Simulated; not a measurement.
Reactions of CH6F2GeSi (`F[CH](F)[GeH2][SiH3]`).

Isolated molecules relaxed with PBE0-D4/def2-TZVP; ΔE leaves out vibrations. CCSD(T)/CBS is the MP2 limit (def2-TZVPP, def2-QZVPP) plus CCSD(T) − MP2 in def2-TZVPP, frozen cores. This one scheme is used for every species. DFT in def2-TZVPP. For Ge outer-core shells are correlated without core-valence functions, which leaves a few kJ/mol of doubt a bond. Scalar relativity is left out up to krypton. One conformer a species, not always the lowest.

| reaction | ωB97X-V (kcal/mol) |
| --- | --- |
| `F[CH](F)[GeH2][SiH3]` + `C#CF` → `FC#[C][GeH2][SiH3]` + `FCF` | -13.7 |
| `F[CH](F)[GeH2][SiH3]` + H₂ → `[SiH3][GeH3]` + `FCF` | -13.8 |
| `F[CH](F)[GeH2][SiH3]` + HCl → `[SiH3][GeH2][Cl]` + `FCF` | -25.9 |
| `F[CH](F)[GeH2][SiH3]` + `C#COC(C)F` → `C#C[O][GeH2][SiH3]` + `CC(F)C(F)F` | -24.8 |
| `F[CH](F)[GeH2][SiH3]` + `BCOCO` → `O[CH2][GeH2][SiH3]` + `BCOC(F)F` | -5.3 |

Task: Give the CCSD(T)/CBS values in the same order. (Best estimate.)

Result: The calculation gave: -14.5, -13.6, -25.5, -25.3, -5.9 kcal/mol.

Largest T1 diagnostic: 0.013, for `C#C[O][GeH2][SiH3]`.

Wall-clock times of runs on species here: CCSD(T)/def2-TZVPP single point (14 runs), 0.1 s to 6 min each. They ran on 2 to 4 threads of various AMD EPYC and Arm Neoverse processors (where recorded), plus one NVIDIA H100 GPU for one of the runs. Some shared hosts and GPUs; development build.
